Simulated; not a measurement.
Values are calculated unless marked as measured or tabulated.
Am XXXI, configuration [Kr] 4d10 4f14 5s2 5p3.

Level of theory: non-relativistic Kohn-Sham, LDA (Slater exchange, Perdew-Wang correlation), spin-unpolarised, spherical densities, point nucleus; relativity is left out, which matters for an element this heavy (a radial shooting solver on a logarithmic mesh with Libxc functionals).

Energy parts (eV):
part                       energy
total                  -742938.57
kinetic                 742775.71
electron-nucleus      -1706017.77
Hartree                 231567.23
exchange-correlation    -11263.75

Orbitals (lengths in bohr, moments of r in powers of bohr; r(90%) holds 90 % of the orbital's charge):
orbital	occ.	eigenvalue (eV)	r(90%)	<1/r>	<r>
1s	2	-108182.3	0.0283	94.40	0.01592
2s	2	-19589.75	0.102	22.42	0.06653
2p	6	-19007.47	0.0903	22.47	0.05607
3s	2	-5603.348	0.240	8.865	0.1650
3p	6	-5316.008	0.232	8.835	0.1563
3d	10	-4778.606	0.208	8.792	0.1352
4s	2	-2024.446	0.493	4.078	0.3473
4p	6	-1889.788	0.495	4.010	0.3455
4d	10	-1638.326	0.497	3.875	0.3388
4f	14	-1289.470	0.487	3.670	0.3195
5s	2	-989.5689	0.903	2.124	0.6512
5p	3	-930.4399	0.925	2.067	0.6630

The highest occupied level is 5p at -930.44 eV. The density falls to 0.001 e/bohr^3 at r = 1.45 bohr. Virial ratio -V/T = 2.00022.

Cost: the run behind this took 0.09 s of wall time on one thread (processor not recorded).
